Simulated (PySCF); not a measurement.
BaF$_{2}$ (SMILES [F][Ba][F]), singlet, at a GFN2-xTB geometry (such geometries of metal compounds can be far from the true shape) (core potentials on Ba); CASSCF(6,5)/def2-SVP in PySCF.

A correct input:

PySCF was given this input:
```python
from pyscf import gto, scf, mcscf
import numpy

mol = gto.M(
    atom='''
Ba    0.324633    0.045788   -0.051047
F    -1.347471    1.059153   -0.909696
F    -0.672468   -1.344058    1.227324
''',
    basis='def2-svp',
    ecp={'Ba': 'def2-svp'},
    charge=0,
    spin=0,
    verbose=4,
)

mf = scf.RHF(mol)
mf.kernel()
mc = mcscf.CASSCF(mf, 5, 6)
mc.fix_spin_(ss=0.0)
mc.kernel()
occ = numpy.linalg.eigvalsh(mc.fcisolver.make_rdm1(mc.ci, mc.ncas, mc.nelecas))[::-1]
ss = mc.fcisolver.spin_square(mc.ci, mc.ncas, mc.nelecas)[0]
print('natural occupations', occ.round(4), ' <S^2>', round(ss, 4))
```

It converges to -223.91613 Eh.

Edit:
```diff
 mc.fix_spin_(ss=0.0)
+mc.max_cycle_macro = 1
 mc.kernel()
```

### Question
What happens when this is run?

### Answer
max_cycle_macro is too small. The program accepts it and gives the same energy as the correct input, -223.91613 Eh, but only because the correct input also stops after one macro iteration. From these starting orbitals it stays at essentially the RHF solution (-223.91612 Eh; natural occupations 2, 2, 2, 0, 0) and recovers almost no correlation. A CASSCF whose orbitals have to relax needs more than one macro iteration.

Edit:
```diff
 mf.kernel()
-mc = mcscf.CASSCF(mf, 5, 6)
+mc = mcscf.CASSCF(mf, 6, 5)
 mc.fix_spin_(ss=0.0)
```

### Question
What does the program do after this edit?

### Answer
The numbers of orbitals and electrons are swapped; PySCF takes orbitals first. The run stops with an error: `AssertionError`.
